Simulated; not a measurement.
A set of 12 reactions (group exchange), with CCSD(T)/CBS values in kJ/mol:

| reaction | ΔE |
| --- | --- |
| `O/C([SiH3])=C\Cl` + `[AlH3]` → `O/[C]([AlH2])=C\Cl` + SiH₄ | -19.8 |
| `[CH3][AlH][S][SiH3]` + `C=C(N)[SiH3]` → `C=C(N)[SiH2][SiH3]` + `[CH3][AlH][SH]` | 59.3 |
| `N[AsH2]` + `[F][SnH3]` → `[F][SnH2][AsH2]` + NH₃ | -110.0 |
| `N=C([SiH3])BO` + `FB[SiH3]` → `FB[SiH2][SiH3]` + `N=CBO` | -30.9 |
| `C=CC#CCF` + `FC(F)C(F)C(F)(F)F` → `FCC(F)(C(F)F)C(F)(F)F` + `C#CC=C` | 0.8 |
| `F[Si]1(F)CS1` + `C=[CH][GeH3]` → `F[Si]1([GeH3])CS1` + `C=CF` | 173.0 |
| `O=CC(F)(F)Cl` + CH₄ → `CC(F)(F)Cl` + `C=O` | -7.7 |
| `F[Si](Cl)(Cl)[O][GeH3]` + `CCNC` → `CN[CH2][GeH3]` + `CO[Si](F)(Cl)Cl` | 125.4 |
| `O[SiH]1BO1` + `BC(C)(C)C` → `B[SiH]1BO1` + `CC(C)(C)O` | 155.7 |
| `CBC#CCC` + CH₃SH → `CBCS` + `C#CCC` | 35.1 |
| `C[O][GeH]([OH])[OH]` + SiH₄ → `[OH][GeH]([OH])[SiH3]` + CH₃OH | 46.1 |
| `CBC#CCC` + `CCN(C)C` → `CBN(C)C` + `CCC#CCC` | -120.6 |

Gas-phase electronic energies from the program, PBE0-D4/def2-TZVP geometries. CCSD(T)/CBS is the MP2 limit (def2-TZVPP, def2-QZVPP) plus CCSD(T) − MP2 in def2-TZVPP, frozen cores. This one scheme is used for every species. Double bonds are as drawn, so ΔE can hold a change between cis and trans. Functionals use def2-TZVPP. Elements past krypton have def2 core potentials. For As, Ge, Sn outer-core shells are correlated without core-valence functions, which leaves a few kJ/mol of doubt a bond. Scalar relativity is left out up to krypton. One conformer a species, not always the lowest. Close contacts that the SMILES don't draw, and that count in the energies: S···B 2.15 Å in `CBCS`.

Give the mean, mean absolute and largest difference (level minus CCSD(T)/CBS, kJ/mol) for: PBE-D4, r2SCAN-D4, PBE0-D4, ωB97X-V, ωB97M-V, PBE, PBE0, HF/def2-TZVPP, MP2/def2-TZVPP, SCS-MP2/def2-TZVPP, CCSD/def2-TZVPP, CCSD(T)/def2-TZVPP, SCS-MP2/def2-QZVPP, CCSD/CBS(def2). (An estimate is asked.)

The calculation gave: 
| level | mean | mean absolute | largest |
| --- | --- | --- | --- |
| PBE-D4 | -7.7 | 12.5 | -37.8 |
| r2SCAN-D4 | -1.7 | 6.5 | -17.2 |
| PBE0-D4 | -4.8 | 8.1 | -26.7 |
| ωB97X-V | 0.5 | 4.4 | 15.3 |
| ωB97M-V | 0.9 | 2.9 | 10.5 |
| PBE | -7.4 | 13.7 | -37.3 |
| PBE0 | -4.5 | 9.3 | -25.9 |
| HF/def2-TZVPP | 12.0 | 12.9 | 37.5 |
| MP2/def2-TZVPP | 4.6 | 5.9 | 15.7 |
| SCS-MP2/def2-TZVPP | 6.3 | 6.5 | 15.1 |
| CCSD/def2-TZVPP | 2.6 | 3.2 | 14.2 |
| CCSD(T)/def2-TZVPP | 1.1 | 2.6 | 12.8 |
| SCS-MP2/def2-QZVPP | 6.0 | 6.3 | 13.6 |
| CCSD/CBS(def2) | 1.4 | 1.9 | 5.1 |

The largest T1 diagnostic in the set is 0.021, for `B[SiH]1BO1` (customary mark 0.02).

CCSD(T)/CBS is a level of theory with its own doubt, and the functionals carry their triple-zeta basis error, so these figures describe this set and don't rank the functionals.

Wall-clock times of runs on species here (4 to 16 atoms): PBE-D4/def2-TZVPP single point (46 runs), 0.3 to 17 s each on 2 to 4 threads, plus one NVIDIA H100 GPU for 4 of the runs; B97M-V/def2-TZVPP single point (39 runs), 0.9 to 20 s each on 2 to 4 threads, plus one NVIDIA H100 GPU for 4 of the runs; MP2/def2-QZVPP single point (37 runs), 3.6 to 90 s each on 2 to 4 threads, plus one NVIDIA H100 GPU for 5 of the runs; PBE0-D4/def2-TZVP vibrational analysis (38 runs), 1.7 s to 4.4 min each on 2 to 4 threads, plus one NVIDIA H100 GPU for 6 of the runs. They ran on various AMD EPYC, Arm Neoverse and Intel Xeon processors (where recorded). Some hosts and some GPUs were shared with other jobs. The program was a development build.
